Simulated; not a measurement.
Reaction (redistribution): `[GeH3][Te][GeH3]` + `CO[SiH](Cl)Cl` → `Cl[SiH](Cl)[O][GeH3]` + `C[Te][GeH3]`

Program: an electronic-structure code. Geometries: PBE0-D4/def2-TZVP. ΔE: electronic, gas phase. CCSD(T)/CBS is the MP2 limit (def2-TZVPP, def2-QZVPP) plus CCSD(T) − MP2 in def2-TZVPP, frozen cores. Functionals use def2-TZVPP. Elements past krypton have def2 core potentials. For Ge, Te outer-core shells are correlated without core-valence functions, which leaves a few kJ/mol of doubt a bond. Scalar relativity is left out up to krypton. Each species was taken in one conformer, which may not be the lowest.

Task: Is it downhill or uphill in electronic energy at CCSD(T)/CBS, and by how much? (Estimate.)

Result: The calculation gave: Downhill: ΔE = -7.3 kcal/mol.

Task: What do these levels give: BHLYP-D4, PBE-QIDH, r2SCAN, MP2/def2-TZVPP, SCS-MP2/def2-TZVPP, CCSD/def2-TZVPP? (Estimate.)

Result: the program gave: BHLYP-D4 -5.6, PBE-QIDH -5.6, r2SCAN -5.6, MP2/def2-TZVPP -8.1, SCS-MP2/def2-TZVPP -8.6, CCSD/def2-TZVPP -7.6 kcal/mol.

Largest T1 diagnostic among the species: 0.011.

In def2-TZVPP, CCSD(T) changes the Hartree–Fock value by −1.2 kcal/mol (the triples alone add −0.1 kcal/mol) and MP2 changes it by −1.6 kcal/mol. At CCSD(T), def2-SVP lies +4.2 kcal/mol from the extrapolated value and def2-TZVPP −0.4 kcal/mol.

Wall-clock times of runs on species here (9 atoms): PBE0-D4/def2-TZVPP single point (4 runs), 2.2 to 4.2 s each; CCSD(T)/def2-SVP single point (4 runs), 3.5 to 7 s each; PBE0-D4/def2-TZVP relaxation (4 runs), 16 to 35 s each; CCSD(T)/def2-TZVPP single point (4 runs), 1.8 to 3.6 min each. They ran on 4 threads of various AMD EPYC and Arm Neoverse processors (where recorded). Some hosts were shared, and the program was a development build.
